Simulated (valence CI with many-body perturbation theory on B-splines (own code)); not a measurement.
## Sensitivity of CI+MBPT for Fr LXVI

Calculated by configuration interaction combined with many-body perturbation theory (CI+MBPT): four valence electrons over a frozen Dirac-Fock core [Ar], radial functions for each j: 6 s, 6 p, 5 d, 5 f, 1 g, with the one-electron correlation potential Σ1, the two-electron term Σ2, the three-electron term Σ3, Breit, model QED; selected CI, second order for the rest, scaled by the run's own slope (own B-spline code, finite nucleus).

The last digits are not significant, and no measured levels were compared; by estimate large intervals hold to a few tenths of a per cent, small ones and those within an open d or f shell to about a per cent. The list stops below the first excitations out of the core. Only levels of the ground parity were solved; by the run's estimate the other parity begins above the list, which can be wrong where configurations are misplaced.

The reference run has the lowest level (3d3/2^4) J=0 and an ionisation energy of 7502.97 eV. Its largest variational space holds 7554 state functions.

Levels are named by their leading jj configuration (3d3/2^4 stands for four electrons in 3d with j = 3/2), which in mixed levels can hold well under half, so a name can repeat and another be missing.

Changed runs:
A. highest l in the core sums 6 → 4
B. correlating orbitals by l 3 3 3 3 1 → 4 4 0 0 0; scale of Σ1 1 → 0
C. lowest core n in screening and Σ2 1 → 1
D. size limit of the variational space 10000 → 100; second order for the rest on → off (bad on purpose)

Excitation energies of the reference run in cm⁻¹, and shifts in cm⁻¹:

| Level | Reference | A | B | C | D |
| --- | --- | --- | --- | --- | --- |
| (3d3/2^3 3d5/2) J=1 | 1174650 | +121 | -4810 | 0 | +5274 |
| (3d3/2^3 3d5/2) J=4 | 1284810 | +200 | -4117 | 0 | +6622 |
| (3d3/2^3 3d5/2) J=2 | 1332100 | +85 | -3493 | 0 | +7943 |
| (3d3/2^3 3d5/2) J=3 | 1361840 | +125 | -3363 | 0 | +7633 |
| Ionisation energy (eV) | 7502.97 | +0.12 | -3.38 | 0 | +0.11 |

No effect on these energies: C.

Run times: 5 timed runs behind this took 12 to 18 s of wall time each (median 15 s), on one thread of Arm Neoverse V1. The hosts were shared with other jobs, which can slow a run.
